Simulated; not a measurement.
Sm2+, 60 electrons, occupied as [Xe] 4f6. Calculated with a radial shooting solver on a logarithmic mesh with Libxc functionals: Dirac Kohn-Sham, PBE, spin-unpolarised, spherical densities, finite nucleus; open shells are shared between the two j in proportion to 2j + 1; Fermi nuclear charge, rms radius 5.0819 fm.

Radial electron density D(r) = 4 pi r^2 rho(r):

```
   r/bohr * D(r) (the largest magnitude, 109, reaches the edge; | marks zero)
 0.001071 | *
 0.001228 |  *
 0.001418 |  *
 0.001624 |   *
 0.001876 |    *
 0.002149 |     *
 0.002482 |       *
 0.002843 |         *
 0.003284 |           *
 0.003762 |             *
 0.004345 |                *
 0.004978 |                   *
 0.005749 |                      *
 0.006587 |                          *
 0.007607 |                              *
 0.008715 |                                 *
  0.01006 |                                    *
  0.01153 |                                       *
  0.01332 |                                         *
  0.01526 |                                          *
  0.01748 |                                         *
  0.02019 |                                        *
  0.02313 |                                       *
  0.02671 |                                     *
   0.0306 |                                    *
  0.03534 |                                     *
  0.04049 |                                        *
  0.04676 |                                            *
  0.05357 |                                                 *
  0.06187 |                                                     *
  0.07088 |                                                      *
  0.08186 |                                                    *
  0.09379 |                                                *
   0.1083 |                                           *
   0.1241 |                                        *
   0.1433 |                                         *
   0.1642 |                                            *
   0.1896 |                                               *
   0.2172 |                                              *
   0.2509 |                                       *
   0.2874 |                              *
   0.3293 |                      *
   0.3803 |                  *
   0.4357 |                   *
   0.5032 |                      *
   0.5765 |                      *
   0.6658 |                  *
   0.7628 |              *
    0.881 |         *
    1.009 |       *
    1.166 |     *
    1.335 |    *
    1.542 |   *
    1.767 |  *
    2.041 | *
    2.338 |*
      2.7 |*
    3.093 *
    3.573 *
    4.093 *
    4.727 *
    5.416 *
```

D(r) has 4 maxima, at r = 0.0159, 0.0703, 0.196, 0.541 bohr, and minima at 0.0306, 0.129, 0.390 bohr, inside which lie 2.01, 11.19, 29.20 electrons.

Timing: the calculation behind this took 0.25 s of wall time on one thread (processor not recorded).
